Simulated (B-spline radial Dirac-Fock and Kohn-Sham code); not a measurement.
## Ionisation of each subshell: Md⁸³⁺

System: the Md⁸³⁺ ion, configuration [Ne] 3s2 3p6; nuclear rms radius 5.8921 fm (A = 258).

These are calculated numbers from a radial B-spline solver; the model is relaxed Dirac-Fock hole states (ΔSCF) with Breit and QED corrections and a finite nucleus. No correlation. Energies are counted from the vacuum level.

All terms are in eV, carry their sign (relaxation lowers the binding energy) and add up to the binding energy; ⟨r⟩ is the mean radius of the orbital in the initial state.

| subshell | −ε (Koopmans) | relaxation | Breit | QED | binding energy | ⟨r⟩ (bohr) |
| --- | --- | --- | --- | --- | --- | --- |
| K (1s) | 154486.6 | -45.75 | -670.68 | -359.75 | 153410.4 | 0.012 |
| L1 (2s) | 36198.6 | -10.12 | -86.85 | -64.75 | 36036.9 | 0.048 |
| L2 (2p1/2) | 35315.5 | -14.20 | -140.50 | -8.89 | 35151.9 | 0.038 |
| L3 (2p3/2) | 29055.5 | -9.38 | -65.71 | -9.69 | 28970.7 | 0.050 |
| M1 (3s) | 14192.7 | -1.27 | -21.24 | -17.01 | 14153.2 | 0.121 |
| M2 (3p1/2) | 13833.5 | -1.71 | -34.54 | -3.12 | 13794.1 | 0.112 |
| M3 (3p3/2) | 12154.9 | -1.12 | -16.15 | -3.36 | 12134.3 | 0.130 |

For the deepest level, K (1s), the Breit terms make up -0.437 % of the binding energy, QED -0.235 % and orbital relaxation -0.030 %.

Going to the tabulated ground configuration of the next ion removes an electron from M3 (3p3/2), computed at 12134.3 eV. NIST lists 12130 ± 190 eV as the ionisation energy of this species (theoretical), -4.26 eV from the computed value, within the stated uncertainty.
